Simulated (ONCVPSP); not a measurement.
# Scattering properties, ONCV potential for iridium (Ir)

iridium, optimised norm-conserving Vanderbilt (ONCV), made with ONCVPSP 4.0.1 (Wu-Cohen, scalar-relativistic). Core [Kr] 4d10 4f14, reference 5s2 5p6 5d7 6s2. Waves: 5s+6s: rc 1.50 bohr, ncon 5, nbas 9, qcut 7.4 1/bohr, 2 projectors; 5p: rc 1.05 bohr, ncon 3, nbas 7, qcut 8.5 1/bohr, 2 projectors, debl 1.1 Ha; 5d: rc 1.75 bohr, ncon 4, nbas 8, qcut 8 1/bohr, 2 projectors, debl 3.4 Ha. Local part: polynomial inside 0.85 bohr (lpopt 5, dvloc0 4 Ha). Core correction: none.

In the p channel the program set the typed energies aside and used -2.011, 0.250 Ha.

The phase is arctan(r·R′/R) of the radial function R(r), unwrapped; energies in Ha, scanned from -5 to 5 Ha. A pole is an energy at which the radial function vanishes at the test radius. The pseudo phase is shifted by a multiple of π to meet the all-electron one at the reference energy, and phase errors are pseudo minus all-electron; the curves can meet again beyond the range given. Levels narrower than the energy grid can be missing from the lists of poles. Where the grid stepped over a known ghost or core level, its pole and its step of π were put in at the level’s energy.

Q: For each channel, where are the poles, and over which energies does the pseudopotential scatter like the atom?

A:

| channel | radius (bohr) | reference energy (Ha) | poles, all-electron | poles, pseudo | unbroken range about the reference energy with phases within 0.05 rad | phase error 1 Ha above the reference energy (rad) |
| --- | --- | --- | --- | --- | --- | --- |
| s | 1.52 | -0.23 | -2.94 | -2.94, -2.24 | above -2.2 | +0.000 |
| p | 1.06 | -2.01 | none | none | the whole range | +0.000 |
| d | 1.78 | -0.26 | 0.96 | 0.96 | the whole range | -0.000 |

Note: ghosts flagged at negative energy: s at -61.0 eV; GHOST(+) flagged for p at 267.0 eV. A true bound ghost makes a file unfit for plane-wave use.

Phases in the p channel:

```json
{"E (Ha)": "-4.96", "all-electron": "0.501", "pseudo": "0.499"}
{"E (Ha)": "-4.48", "all-electron": "0.288", "pseudo": "0.286"}
{"E (Ha)": "-4.00", "all-electron": "0.027", "pseudo": "0.026"}
{"E (Ha)": "-3.52", "all-electron": "-0.256", "pseudo": "-0.257"}
{"E (Ha)": "-3.04", "all-electron": "-0.521", "pseudo": "-0.521"}
{"E (Ha)": "-2.56", "all-electron": "-0.739", "pseudo": "-0.739"}
{"E (Ha)": "-2.08", "all-electron": "-0.908", "pseudo": "-0.908"}
{"E (Ha)": "-1.60", "all-electron": "-1.036", "pseudo": "-1.036"}
{"E (Ha)": "-1.12", "all-electron": "-1.134", "pseudo": "-1.134"}
{"E (Ha)": "-0.64", "all-electron": "-1.211", "pseudo": "-1.210"}
{"E (Ha)": "-0.16", "all-electron": "-1.271", "pseudo": "-1.271"}
{"E (Ha)": "0.32", "all-electron": "-1.320", "pseudo": "-1.320"}
{"E (Ha)": "0.80", "all-electron": "-1.361", "pseudo": "-1.361"}
{"E (Ha)": "1.28", "all-electron": "-1.396", "pseudo": "-1.396"}
{"E (Ha)": "1.76", "all-electron": "-1.425", "pseudo": "-1.425"}
{"E (Ha)": "2.24", "all-electron": "-1.451", "pseudo": "-1.451"}
{"E (Ha)": "2.72", "all-electron": "-1.474", "pseudo": "-1.474"}
{"E (Ha)": "3.20", "all-electron": "-1.494", "pseudo": "-1.495"}
{"E (Ha)": "3.68", "all-electron": "-1.513", "pseudo": "-1.514"}
{"E (Ha)": "4.16", "all-electron": "-1.530", "pseudo": "-1.532"}
{"E (Ha)": "4.64", "all-electron": "-1.546", "pseudo": "-1.549"}
```

The ONCVPSP run behind this needed 5.8 s (wall time) on one thread (processor not recorded).
